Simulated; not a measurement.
A set of 12 reactions (redistribution), with CCSD(T)/CBS values in kJ/mol:

| reaction | ΔE |
| --- | --- |
| `[F][AlH][CH2][SiH3]` + `N[CH2][GeH2][OH]` → `[OH][Al]([F])[CH2][SiH3]` + `N[CH2][GeH3]` | -117.1 |
| `[SiH3]B[SiH3]` + `BSCO` → `BSCB[SiH3]` + `O[SiH3]` | -187.7 |
| `N[Si](F)([SiH3])S` + `[CH3][MgH]` → `C[Si](F)([SiH3])S` + `[NH2][MgH]` | -13.0 |
| `F[SiH]([SeH])O[SiH3]` + `N[SiH2][SiH2][SiH3]` → `F[SiH]([SiH3])O[SiH3]` + `N[SiH2][SiH2][SeH]` | 18.9 |
| `N[Si](N)(N)N` + `N[Si](O)(F)Cl` → `N[Si](N)(N)F` + `N[Si](N)(O)Cl` | -20.7 |
| `O[Si](F)([SiH3])S` + `[CH3][Mg][OH]` → `C[Si](F)([SiH3])S` + `[OH][Mg][OH]` | -24.9 |
| `O[Si@H]1O[C@H]1F` + `Cl[BH][GaH2]` → `O[Si@]1(Cl)O[C@@H]1F` + `[BH2][GaH2]` | 1.7 |
| `[GeH3][Te][GeH3]` + `[CH3][GeH]([OH])[F]` → `[OH][GeH]([F])[GeH3]` + `C[Te][GeH3]` | 85.0 |
| `[F][AlH][SiH2]Cl` + `FBN[SiH3]` → `[SiH3][NH][AlH][SiH2]Cl` + `FBF` | 49.6 |
| `[NH2][In]([NH2])[Br]` + `O[SiH2][SiH2]Cl` → `[NH2][In]([OH])[Br]` + `N[SiH2][SiH2]Cl` | 20.3 |
| `[OH][Ga]([OH])[SeH]` + `C[O][GeH2][OH]` → `C[O][GeH2][SeH]` + `[OH][Ga]([OH])[OH]` | 13.1 |
| `[SiH3][SnH2][SH]` + `FC[SiH2][SiH3]` → `F[CH2][SnH2][SiH3]` + `[SiH3][SiH2]S` | 19.8 |

Gas-phase electronic energies from the program, PBE0-D4/def2-TZVP geometries. CCSD(T)/CBS adds triple-zeta CCSD(T) − MP2 to the extrapolated MP2 energy (def2 sets, frozen cores). This one scheme is used for every species. DFT in def2-TZVPP. B3LYP here is the variant with VWN-RPA as its local correlation; programs differ in this. def2 core potentials past Kr. For Br, Ga, Ge, In, Mg, Se, Sn, Te outer-core shells are correlated without core-valence functions, which leaves a few kJ/mol of doubt a bond. Scalar relativity is left out up to krypton. Each species was taken in one conformer, which may not be the lowest.

Problem. Give the mean, mean absolute and largest difference (level minus CCSD(T)/CBS, kJ/mol) for: PBE-D4, r2SCAN-D4, B3LYP-D4, ωB97X-V, ωB97M-V, B2PLYP, PBE, r2SCAN, HF/def2-TZVPP, MP2/def2-TZVPP, SCS-MP2/def2-TZVPP, CCSD/def2-TZVPP, HF/CBS(def2), CCSD/CBS(def2). (An estimate is asked.)

Solution. The program gave:
```tsv
level	mean	mean absolute	largest
PBE-D4	0.9	4.9	24.0
r2SCAN-D4	-0.2	2.2	8.6
B3LYP-D4	-0.4	2.5	-6.8
ωB97X-V	0.4	2.1	8.1
ωB97M-V	0.2	1.3	3.0
B2PLYP	0.3	1.5	3.3
PBE	2.1	5.4	26.5
r2SCAN	0.2	2.1	9.5
HF/def2-TZVPP	2.7	5.4	9.8
MP2/def2-TZVPP	-1.3	3.1	-11.8
SCS-MP2/def2-TZVPP	-0.6	1.9	-7.2
CCSD/def2-TZVPP	0.5	1.1	2.8
HF/CBS(def2)	2.5	5.4	10.4
CCSD/CBS(def2)	0.0	1.0	2.3
```

The largest T1 diagnostic in the set is 0.014, for `BSCB[SiH3]` (customary mark 0.02).

CCSD(T)/CBS is a level of theory with its own doubt, and the functionals carry their triple-zeta basis error, so these figures describe this set and don't rank the functionals.

Wall-clock times of runs on species here (4 to 13 atoms): PBE-D4/def2-TZVPP single point (47 runs), 0.55 to 5.5 s each on 2 to 4 threads; B3LYP-D4/def2-TZVPP single point (47 runs), 0.7 to 12 s each on 2 to 4 threads; B97M-V/def2-TZVPP single point (37 runs), 1.9 to 17 s each on 2 to 4 threads; wB97X-V/def2-TZVPP single point (47 runs), 1.8 to 34 s each on 2 to 4 threads; PBE0-D4/def2-TZVP relaxation (47 runs), 2.3 s to 2.9 min each on 2 to 4 threads, plus one NVIDIA H100 GPU for 3 of the runs; PBE0-D4/def2-TZVP vibrational analysis (37 runs), 11 s to 5.4 min each on 2 to 4 threads, plus one NVIDIA H100 GPU for 2 of the runs. They ran on various AMD EPYC, Arm Neoverse and Intel Xeon processors (where recorded). Some hosts and some GPUs were shared, so the times are rough. The program was a development build.
